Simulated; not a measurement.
Cost and result for the atomization energy of `CB(O)[SiH2]I` (11 atoms, 10 bonds).

```csv
atom,x (Å),y (Å),z (Å)
C1,-1.273,-1.043,-0.195
B2,-0.353,0.018,0.485
O3,-0.539,0.295,1.799
Si4,1.140,0.940,-0.557
I5,2.958,-0.713,-0.711
H6,-1.950,-1.527,0.512
H7,-0.676,-1.812,-0.697
H8,-1.871,-0.573,-0.984
H9,0.056,0.958,2.160
H10,1.714,2.129,0.135
H11,0.794,1.328,-1.949
```

Charge 0, multiplicity 1. Correlated methods include outer-core shells of I, which these sets cover unevenly. I takes the def2 core potential. Geometry: relaxed with PBE0-D4/def2-TZVP. It is one conformer, not always the lowest. Program: an electronic-structure code. All runs use 4 threads of an Intel Xeon Platinum 8559C on a shared host. Times are those of one run each, without the atoms' runs, and a repeat can differ threefold. Electronic energies, without spin–orbit coupling; frozen cores. CCSD(T)/CBS adds CCSD(T) − MP2 in def2-TZVPP to the MP2 limit, and its time is that of the two runs behind it. T1 = 0.011. With those shells the extrapolation isn't a true limit. B3LYP takes the VWN-RPA correlation (the form of Gaussian; ORCA's B3LYP/G).

CCSD(T)/CBS is a level of theory with its own doubt, some kJ/mol a heavy atom from the limit and from the frozen cores, so smaller differences don't rank the functionals.

| level | functions | wall time | atomization (kJ/mol) | difference from CCSD(T)/CBS | per bond |
| --- | --- | --- | --- | --- | --- |
| PBE-D4/def2-TZVPP (with forces) | 269 | 1.6 s | 3970.6 | 51.9 | 5.2 |
| PBE0-D4/def2-TZVPP | 269 | 1.9 s | 3919.7 | 1.0 | 0.1 |
| r2SCAN-D4/def2-TZVPP (with forces) | 269 | 2.4 s | 3935.3 | 16.6 | 1.7 |
| B3LYP-D4/def2-TZVPP (with forces) | 269 | 3 s | 3908.6 | -10.1 | -1.0 |
| B2PLYP/def2-TZVPP | 269 | 3.8 s | 3867.0 | -51.7 | -5.2 |
| ωB97X-V/def2-TZVPP | 269 | 4.5 s | 3923.0 | 4.3 | 0.4 |
| ωB97M-V/def2-TZVPP (with forces) | 269 | 6.5 s | 3917.6 | -1.1 | -0.1 |
| MP2/def2-QZVPP | 503 | 15 s | 3939.1 | 20.4 | 2.0 |
| CCSD(T)/def2-TZVPP | 269 | 2.2 min | 3814.1 | -104.6 | -10.5 |
| CCSD(T)/CBS(def2) | – | 2.4 min | 3918.7 | 0.0 | 0.0 |

The D4 term adds +41.8 kJ/mol with B3LYP and +22.3 kJ/mol with PBE0; it sums over pairs of atoms, weighted by their polarisabilities, and B3LYP, whose exchange is more repulsive, gets the larger term. From PBE to PBE0 (25 % exact exchange), in def2-TZVPP and without D4, the atomization energy moves by −47.3 kJ/mol: exact exchange takes away binding that semilocal exchange gives to molecules. In def2-TZVPP, CCSD(T) changes the Hartree–Fock value by +878.6 kJ/mol (the triples alone add +53.9 kJ/mol) and MP2 changes it by +942.2 kJ/mol; breaking electron pairs costs correlation energy, which Hartree–Fock lacks.

Spin–orbit coupling would lower the free I atoms strongly, and the atomization energy with them, by more than many differences here.
